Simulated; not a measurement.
A set of 12 reactions (redistribution), with CCSD(T)/CBS values in kJ/mol:

```csv
reaction,ΔE
`[F][GaH][SH]` + `CCOB(F)F` → `[F][Ga]([F])[SH]` + `CCOBF`,65.0
`[NH]=[W](=[NH])([F])[Cl]` + `CO[SiH2]S[SiH3]` → `C[O][W](=[NH])(=[NH])[Cl]` + `F[SiH2]S[SiH3]`,-24.8
`BSBS` + `C[O][Al]([Cl])[Cl]` → `B[O][Al]([Cl])[Cl]` + `CSBS`,-109.6
`C=CN[SiH3]` + `OC1=NC[SiH]1[AlH2]` → `C=CN[SiH2][AlH2]` + `OC1=NC[SiH2]1`,-43.2
`CB(S)O[SiH3]` + `C[Si](O)(S)Cl` → `CB(C)O[SiH3]` + `O[Si](S)(S)Cl`,21.3
`FB(Cl)Cl` + `BP[SiH](C)F` → `BPB(F)Cl` + `C[SiH](F)Cl`,-30.2
`N[SiH]([SiH3])O[SiH3]` + `O[SiH2][SiH2]Cl` → `N[SiH]([SiH3])Cl` + `O[SiH2][SiH2]O[SiH3]`,7.7
`NB(O)[TeH]` + `F[SiH2]P` → `P[TeH]` + `NB(O)[SiH2]F`,42.2
`N[C@H]1O[Si@@H]1[SiH3]` + `C[Si](O)([SiH3])S` → `O[Si]([SiH3])([SiH3])S` + `C[Si@H]1O[C@@H]1N`,0.0
`C#CB[SiH2][SeH]` + `OPO` → `OP[SiH2][SeH]` + `C#CBO`,-119.7
`[OH][InH][ZnH]` + `BC[SiH3]` → `[OH][InH2]` + `B[CH]([SiH3])[ZnH]`,39.3
`[SiH3]B(Cl)[SeH]` + `C[O][AlH][O]C` → `C[O][AlH][SeH]` + `COB([SiH3])Cl`,-54.1
```

Program: an electronic-structure code. Geometries: PBE0-D4/def2-TZVP. ΔE: electronic, gas phase. CBS: MP2 limit from def2 TZ/QZ plus the TZ coupled-cluster correction, frozen cores. This one scheme is used for every species. DFT in def2-TZVPP. B3LYP here is the variant with VWN-RPA as its local correlation; programs differ in this. Elements past krypton have def2 core potentials. For Ga, In, Se, Te, W outer-core shells are correlated without core-valence functions, which leaves a few kJ/mol of doubt a bond. Scalar relativity is left out up to krypton. Each species was taken in one conformer, which may not be the lowest. Close contacts that the SMILES don't draw, and that count in the energies: Se···B 2.28 Å in `C#CB[SiH2][SeH]`.

Task: Give the mean, mean absolute and largest difference (level minus CCSD(T)/CBS, kJ/mol) for: PBE0-D4, B3LYP-D4, ωB97X-V, ωB97M-V, B2PLYP, B3LYP, HF/def2-TZVPP, MP2/def2-TZVPP, SCS-MP2/def2-TZVPP, CCSD/def2-TZVPP, CCSD(T)/def2-TZVPP, HF/def2-QZVPP, HF/CBS(def2), CCSD/CBS(def2). (Estimate.)

Result: Computed: 
| level | mean | mean absolute | largest |
| --- | --- | --- | --- |
| PBE0-D4 | 0.7 | 4.2 | -11.6 |
| B3LYP-D4 | 0.0 | 3.1 | -9.4 |
| ωB97X-V | -0.6 | 2.4 | 7.7 |
| ωB97M-V | -0.3 | 2.9 | -10.0 |
| B2PLYP | -0.1 | 2.3 | 5.8 |
| B3LYP | 0.6 | 4.6 | 15.5 |
| HF/def2-TZVPP | -0.7 | 10.6 | -44.7 |
| MP2/def2-TZVPP | -0.2 | 4.2 | 10.6 |
| SCS-MP2/def2-TZVPP | -0.1 | 2.6 | -7.7 |
| CCSD/def2-TZVPP | 0.3 | 1.6 | 5.0 |
| CCSD(T)/def2-TZVPP | 0.0 | 2.1 | -7.6 |
| HF/def2-QZVPP | -1.0 | 10.5 | -44.8 |
| HF/CBS(def2) | -1.1 | 10.5 | -44.8 |
| CCSD/CBS(def2) | 0.3 | 2.2 | -7.2 |

The largest T1 diagnostic in the set is 0.020, for `[NH]=[W](=[NH])([F])[Cl]` (customary mark 0.02).

CCSD(T)/CBS is a level of theory with its own doubt, and the functionals carry their triple-zeta basis error, so these figures describe this set and don't rank the functionals.

Wall-clock times of runs on species here (4 to 14 atoms): PBE0-D4/def2-TZVPP single point (48 runs), 0.95 to 11 s each on 2 to 4 threads, plus one NVIDIA H100 GPU for 2 of the runs; B97M-V/def2-TZVPP single point (36 runs), 2.6 to 18 s each on 2 to 4 threads, plus one NVIDIA H100 GPU for one of the runs; MP2/def2-QZVPP single point (41 runs), 4 to 50 s each on 2 to 4 threads, plus one NVIDIA H100 GPU for 2 of the runs; PBE0-D4/def2-TZVP vibrational analysis (35 runs), 12 s to 8.5 min each on 2 to 4 threads, plus one NVIDIA H100 GPU for one of the runs. They ran on various AMD EPYC, Arm Neoverse and Intel Xeon processors (where recorded). Some hosts and some GPUs were shared, so the times are rough. The program was a development build.
